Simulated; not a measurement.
Question: Db3+, 102 electrons, occupied as [Rn] 5f14 6d2. All-electron calculation, scalar-relativistic Kohn-Sham, r2SCAN, spin-polarised, spherical densities, finite nucleus; open shells are filled with parallel spins first (spin-orbit coupling, left out, can overturn this in heavy ions); meta-GGA in the generalised Kohn-Sham scheme; Fermi nuclear charge, rms radius 5.96 fm (estimated from 0.836 A^(1/3) + 0.57 fm). Program: a radial shooting solver on a logarithmic mesh with Libxc functionals. Some entries of the table are withheld. Estimate them.

| orbital | occ. | eigenvalue (Ry) | <r> (bohr) |
|---|---|---|---|
| 1s down | 1 | -11893.73 | 0.01105 |
| 1s up | 1 | -11893.73 | 0.01105 |
| 2s up | 1 | -2352.018 | 0.04633 |
| 2s down | 1 | -2352.013 | 0.04633 |
| 2p up | 3 | -1843.564 | 0.04520 |
| 2p down | 3 | -1843.560 | 0.04520 |
| 3s down | 1 | -621.0099 | 0.1202 |
| 3s up | 1 | -621.0096 | 0.1202 |
| 3p down | 3 | -483.5210 | 0.1278 |
| 3p up | 3 | -483.5208 | 0.1278 |
| 3d up | 5 | -387.9609 | 0.1173 |
| 3d down | 5 | -387.9588 | 0.1173 |
| 4s up | 1 | -172.4267 | 0.2571 |
| 4s down | 1 | -172.4242 | 0.2571 |
| 4p up | 3 | -127.6946 | 0.2832 |
| 4p down | 3 | -127.6929 | 0.2832 |
| 4d up | 5 | -91.09811 | 0.2925 |
| 4d down | 5 | -91.09554 | 0.2925 |
| 4f up | 7 | -55.36792 | 0.2806 |
| 4f down | 7 | -55.36542 | 0.2806 |
| 5s up | 1 | -42.91886 | 0.5173 |
| 5s down | 1 | -42.91008 | 0.5173 |
| 5p up | 3 | -28.45568 | 0.5904 |
| 5p down | 3 | -28.44952 | 0.5905 |
| 5d up | 5 | -15.57397 | 0.6751 |
| 5d down | 5 | -15.57001 | 0.6750 |
| 6s up | 1 | -8.28451 | 1.116 |
| 6s down | 1 | -8.24868 | 1.110 |
| 6p up | 3 | (1) | 1.402 |
| 6p down | 3 | (2) | 1.387 |
| 5f up | 7 | -3.76190 | 0.8972 |
| 5f down | 7 | -3.74121 | 0.8902 |
| 6d up | 2 | (3) | 2.041 |
| 6d down | 0 | (4) | 2.030 |

Answer: 
(1) 6p up eigenvalue (Ry): -4.80185
(2) 6p down eigenvalue (Ry): -4.70751
(3) 6d up eigenvalue (Ry): -2.05303
(4) 6d down eigenvalue (Ry): -1.88631

Timing: the calculation behind this needed 0.51 s of wall time on one thread (processor not recorded).
